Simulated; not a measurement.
Reactions of `CCB(F)CC`.

Gas-phase electronic energies from the program, PBE0-D4/def2-TZVP geometries. CCSD(T)/CBS is the MP2 limit (def2-TZVPP, def2-QZVPP) plus CCSD(T) − MP2 in def2-TZVPP, frozen cores. This one scheme is used for every species. Triplets are unrestricted, without spin–orbit coupling. For Br outer-core shells are correlated without core-valence functions, which leaves a few kJ/mol of doubt a bond. Scalar relativity is left out up to krypton. One conformer a species, not always the lowest.

Problem. Order these by ΔE at CCSD(T)/CBS, lowest first. (Best estimate.)
A. `CCB(F)CC` + `O[SiH2]CBr` → `CCB(F)Br` + `CCC[SiH2]O`
B. `CCB(F)CC` + H–F → `CCB(F)F` + `CC`
C. `CCB(F)CC` + H₂ → `CCBCC` + H–F
D. `CCB(F)CC` → `CCB(C)F` + `[CH2]` (triplet)
E. `CCB(F)CC` + `CCC(C)F` → `CCB(F)F` + `CCC(C)CC`
F. `CCB(F)CC` + CH₄ → `CCB(C)F` + `CC`
G. `CCB(F)CC` + `CC[Si]Cl` → `CCB(F)Cl` + `CC[Si]CC`
H. `CCB(F)CC` + `[F][Al]([F])[Br]` → `CCB(F)Br` + `C[CH2][Al]([F])[F]`

Solution. E (-1.83 eV), B (-1.58 eV), A (-0.94 eV), F (-0.01 eV), G (+0.64 eV), H (+0.77 eV), C (+1.38 eV), D (+4.41 eV).

Largest T1 diagnostic: 0.012, for `CC[Si]Cl`.

Wall times of runs on species here: PBE0-D4/def2-TZVP vibrational analysis (17 runs), 0.15 s to 6.5 min each. They ran on 2 to 4 threads of various AMD EPYC, Arm Neoverse and Intel Xeon processors (where recorded). Some shared hosts; development build.
